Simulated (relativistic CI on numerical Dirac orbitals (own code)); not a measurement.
# One change at a time: Pa⁴⁵⁺

Base calculation: Dirac-Coulomb-Breit CI, separate exchange-only KLI orbitals for each configuration, a model potential for QED, unscaled Slater integrals.

Configuration list (outside the closed core [Ar] 3d10): 4s2 4p6 4d10, 4s2 4p6 4d9 4f, 4s2 4p5 4d10 4f, 4s 4p6 4d10 4f, 4s2 4p6 4d9 5s, 4s2 4p6 4d9 5p, 4s2 4p6 4d9 5d, 4s2 4p5 4d10 5s, 4s2 4p6 4d9 5f, 4s2 4p5 4d10 5p, 4s2 4p6 4d9 5g, 4s2 4p6 4d9 6s, 4s2 4p5 4d10 5d, 4s 4p6 4d10 5s, 4s2 4p6 4d9 6p, 4s2 4p5 4d10 5f, 4s2 4p6 4d9 6d, 4p6 4d10 4f2, 4p6 4d9 4f3, 4p5 4d10 4f3, 4p6 4d9 4f2 5s, 4p6 4d9 4f2 5p, 4p6 4d9 4f2 5d. Double excitations out of closed p, d and f shells are left out; levels of such configurations are missing from the list, as are those of other unlisted configurations, and high levels can miss mixing partners. These lack a partner that the ground configuration has and come out too high: 4s2 4p5 4d10 5s, 4s2 4p6 4d9 5f, 4s2 4p5 4d10 5p, 4s2 4p6 4d9 5g, 4s2 4p6 4d9 6s.

Variants: (1) non-relativistic limit. Shifts of the energy above 4s2 4p6 4d10 1S_0, in eV, for the lowest level and the first level of each name with at least 55 % of one term (blank where a level changes its place among those of its configuration and J or its character, or is not in the variant):

```csv
Level,Base,Δ(1)
4s2 4p6 4d10 1S_0,0.000,0.000
4s2 4p6 4d9 4f 3P°_0,273.597,-2.805
4s2 4p6 4d9 4f 3P°_1,277.911,-7.119
4s2 4p6 4d9 4f 3H°_5,283.231,-5.033
4s2 4p6 4d9 4f 3F°_3,288.022,
4s2 4p6 4d9 4f 3H°_6,295.051,-16.853
4s2 4p6 4d9 4f 3F°_4,301.929,-18.493
4s2 4p6 4d9 4f 3G°_5,304.338,
4s2 4p6 4d9 4f 3D°_1,312.764,-29.441
4s2 4p6 4d9 4f 3H°_4,332.865,
4s2 4p6 4d9 4f 3G°_3,342.753,-54.506
4s2 4p6 4d9 4f 1P°_1,384.368,-38.121
4s2 4p5 4d10 4f 3D_1,587.195,-67.372
4s2 4p5 4d10 4f 3D_2,593.696,-73.872
4s2 4p5 4d10 4f 3G_4,593.866,-70.311
4s2 4p5 4d10 4f 3G_5,605.325,-81.770
4s2 4p5 4d10 4f 3F_4,614.278,
4s2 4p5 4d10 4f 1D_2,616.808,
4s2 4p6 4d9 5s 3D_3,731.070,+154.935
4s2 4p6 4d9 5s 1D_2,732.585,
4s2 4p6 4d9 5s 3D_1,782.384,+103.620
4s2 4p6 4d9 5s 3D_2,783.441,
```

At this charge energies of transitions that change n are usually good to better than 1 %, and those within a shell (Δn = 0) to a few per cent.

Ionisation energy from the two ground configurations alone: base 2483.11 eV. The NIST ASD value (theoretical) is 2483 eV.

LS names give the leading component of a level, which can be under half, so a name can repeat, a term be missing and a line seem to break the LS rules.

Of two timed runs behind this, the shorter needed 1.4 s of wall time and the longer 3.3 s, on one thread of Arm Neoverse V2. The hosts were shared, so the times are rough.
